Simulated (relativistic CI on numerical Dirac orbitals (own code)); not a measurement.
**Energy levels of Mc XXXVIII**

These numbers are calculated, not measured: Dirac-Coulomb-Breit CI, orbitals from a KLI potential per configuration, QED by a radiative potential, unscaled Slater integrals (own radial code, finite nucleus).

CI space (outside the closed core [Kr] 4d10 4f14): 5s²5p⁶5d¹⁰, 5s²5p⁶5d⁹5f, 5s²5p⁶5d⁹6s, 5s²5p⁶5d⁹5g, 5s²5p⁵5d¹⁰5f, 5s²5p⁶5d⁹6p, 5s²5p⁵5d¹⁰5g, 5s5p⁶5d¹⁰5f, 5s²5p⁶5d⁹6d, 5s²5p⁵5d¹⁰6s, 5s5p⁶5d¹⁰5g, 5s²5p⁶5d⁹6f, 5s²5p⁶5d⁹7s, 5s²5p⁵5d¹⁰6p, 5s²5p⁶5d⁹7p, 5s²5p⁶5d⁹6g, 5p⁶5d¹⁰5f², 5p⁶5d⁹5f³, 5p⁶5d⁹5f²6s, 5p⁶5d⁹5f²5g, 5p⁵5d¹⁰5f³, 5p⁶5d⁹5f²6p, 5p⁵5d¹⁰5f²5g. Double excitations out of closed p, d and f shells are left out; levels of such configurations are missing from the list, as are those of other unlisted configurations, and high levels can miss mixing partners. These lack a partner that the ground configuration has and come out too high: 5s²5p⁶5d⁹6d, 5s²5p⁵5d¹⁰6s, 5s²5p⁶5d⁹6f, 5s²5p⁶5d⁹7s, 5s²5p⁵5d¹⁰6p.

```
No.  Configuration  Term  J   E (eV)    %  Next component (%)
  1     5s²5p⁶5d¹⁰    ¹S  0    0.000  100                    
  2    5s²5p⁶5d⁹5f   ³P°  0  210.041  100                    
  3    5s²5p⁶5d⁹5f   ³P°  1  213.053   72              28 ³D°
  4    5s²5p⁶5d⁹5f   ³H°  5  216.316   55              41 ¹H°
  5    5s²5p⁶5d⁹5f   ³D°  2  216.939   53              25 ³F°
  6    5s²5p⁶5d⁹5f   ³F°  3  219.327   57              18 ³D°
  7    5s²5p⁶5d⁹5f   ³G°  4  219.805   50              25 ¹G°
  8    5s²5p⁶5d⁹5f   ³H°  6  225.697  100                    
  9    5s²5p⁶5d⁹5f   ¹D°  2  226.819   51              32 ³P°
 10    5s²5p⁶5d⁹5f   ³F°  4  230.120   65              31 ¹G°
 11    5s²5p⁶5d⁹5f   ³G°  5  231.752   81              18 ¹H°
 12    5s²5p⁶5d⁹5f   ³D°  3  232.747   46              44 ¹F°
 13    5s²5p⁶5d⁹5f   ³D°  1  240.694   65              25 ³P°
 14    5s²5p⁶5d⁹5f   ³H°  4  258.944   82              15 ¹G°
 15    5s²5p⁶5d⁹6s    ³D  3  259.628  100                    
 16    5s²5p⁶5d⁹5f   ³F°  2  260.796   48              41 ¹D°
 17    5s²5p⁶5d⁹6s    ¹D  2  261.254   57               43 ³D
 18    5s²5p⁶5d⁹5f   ³G°  3  265.418   70              25 ¹F°
 19    5s²5p⁶5d⁹5f   ³D°  2  268.959   43              42 ³P°
 20    5s²5p⁶5d⁹5f   ³H°  5  271.757   44              42 ¹H°
 21    5s²5p⁶5d⁹5f   ³F°  3  274.239   39              35 ³D°
 22    5s²5p⁶5d⁹5f   ³G°  4  274.911   47              29 ¹G°
 23    5s²5p⁶5d⁹5f   ¹P°  1  297.068   90               7 ³D°
 24    5s²5p⁶5d⁹6s    ³D  1  303.421  100                    
 25    5s²5p⁶5d⁹6s    ³D  2  304.530   57               43 ¹D
 26    5s²5p⁶5d⁹6p   ³P°  2  316.843   50              34 ³D°
 27    5s²5p⁶5d⁹6p   ³F°  3  317.964   45              33 ¹F°
 28    5s²5p⁶5d⁹6p   ³F°  2  360.968   76              19 ¹D°
 29    5s²5p⁶5d⁹6p   ³D°  1  364.170   49              32 ¹P°
 30    5s²5p⁶5d⁹6p   ³F°  4  433.640  100                    
 31    5s²5p⁶5d⁹6p   ¹D°  2  434.321   47              40 ³P°
 32    5s²5p⁶5d⁹6p   ¹P°  1  434.387   59              33 ³P°
 33   5s²5p⁵5d¹⁰5f    ³D  1  435.618   60   40 5s²5p⁶5d⁹5g ³D
 34    5s²5p⁶5d⁹6p   ³D°  3  436.581   71              27 ¹F°
 35   5s²5p⁵5d¹⁰5f    ³D  2  441.552   41   33 5s²5p⁶5d⁹5g ³D
 36   5s²5p⁵5d¹⁰5f    ³F  3  448.560   38   20 5s²5p⁶5d⁹5g ³F
 37   5s²5p⁵5d¹⁰5f    ³G  4  449.111   46               27 ¹G
 38   5s²5p⁵5d¹⁰5f    ¹F  3  452.463   31   27 5s²5p⁶5d⁹5g ¹F
 39   5s²5p⁵5d¹⁰5f    ³G  5  454.967   57   35 5s²5p⁶5d⁹5g ³G
 40    5s²5p⁶5d⁹5g    ³I  6  458.332   54               44 ¹I
 41    5s²5p⁶5d⁹5g    ³I  7  458.730  100                    
 42    5s²5p⁶5d⁹5g    ³F  4  459.530   34  23 5s²5p⁵5d¹⁰5f ¹G
 43    5s²5p⁶5d⁹5g    ¹H  5  462.472   44               39 ³H
 44    5s²5p⁶5d⁹5g    ³H  6  464.373   82               15 ¹I
 45    5s²5p⁶5d⁹5g    ¹G  4  465.203   31               30 ³G
 46    5s²5p⁶5d⁹5g    ³D  2  465.341   34  32 5s²5p⁵5d¹⁰5f ³F
 47    5s²5p⁶5d⁹5g    ³D  1  465.975   60  40 5s²5p⁵5d¹⁰5f ³D
 48    5s²5p⁶5d⁹5g    ³G  3  466.065   30               26 ³F
 49    5s²5p⁶5d⁹5g    ³F  2  466.822   65               15 ¹D
 50   5s²5p⁵5d¹⁰5f    ³G  5  469.063   42   38 5s²5p⁶5d⁹5g ³G
 51   5s²5p⁵5d¹⁰5f    ³F  4  472.038   45   19 5s²5p⁶5d⁹5g ³F
 52   5s²5p⁵5d¹⁰5f    ¹F  3  472.407   24               24 ³D
 53   5s²5p⁵5d¹⁰5f    ¹D  2  472.690   38               21 ³D
 54    5s²5p⁶5d⁹6p   ³P°  0  475.413  100                    
 55    5s²5p⁶5d⁹6p   ³P°  1  477.908   47              43 ³D°
 56    5s²5p⁶5d⁹6p   ³F°  3  478.312   53              40 ¹F°
 57    5s²5p⁶5d⁹6p   ³D°  2  479.658   52              21 ¹D°
 58   5s²5p⁵5d¹⁰6s   ³P°  2  496.230   97   2 5s²5p⁶5d⁹6p ³P°
 59   5s²5p⁵5d¹⁰6s   ¹P°  1  498.639   65              33 ³P°
 60    5s²5p⁶5d⁹5g    ³I  5  501.425   83               11 ¹H
 61    5s²5p⁶5d⁹5g    ³D  3  501.585   59               22 ¹F
 62    5s²5p⁶5d⁹5g    ³I  6  504.261   43               41 ¹I
 63    5s²5p⁶5d⁹5g    ³G  3  504.377   53               25 ³F
 64    5s²5p⁶5d⁹5g    ³H  4  506.732   43               38 ³G
 65    5s²5p⁶5d⁹5g    ¹G  4  507.595   43               28 ³H
 66    5s²5p⁶5d⁹5g    ³H  5  508.271   41               31 ¹H
 67    5s²5p⁶5d⁹5g    ¹D  2  510.750   57               25 ³F
 68    5s²5p⁶5d⁹6d    ³P  1  516.051   44               39 ³S
 69    5s²5p⁶5d⁹6d    ³G  4  519.777   51               41 ¹G
 70    5s²5p⁶5d⁹6d    ³D  2  519.897   49               28 ³P
```

Energies count from the lowest computed level; ° marks odd parity.

The mean weight of the leading LS term, summed over parents, in these 70 levels is 59 %, and that of the leading jj configuration (from the same eigenvectors) 87 %, so jj coupling describes them better and the LS labels are nominal.

At this charge energies of transitions that change n are usually good to better than 1 %, and those within a shell (Δn = 0) to a few per cent.

LS names give the leading component of a level, which can be under half, so a name can repeat, a term be missing and a line seem to break the LS rules.

The run behind this took 5.3 s (wall time) on one thread of Arm Neoverse V1. The host was shared with other jobs, which can slow a run.
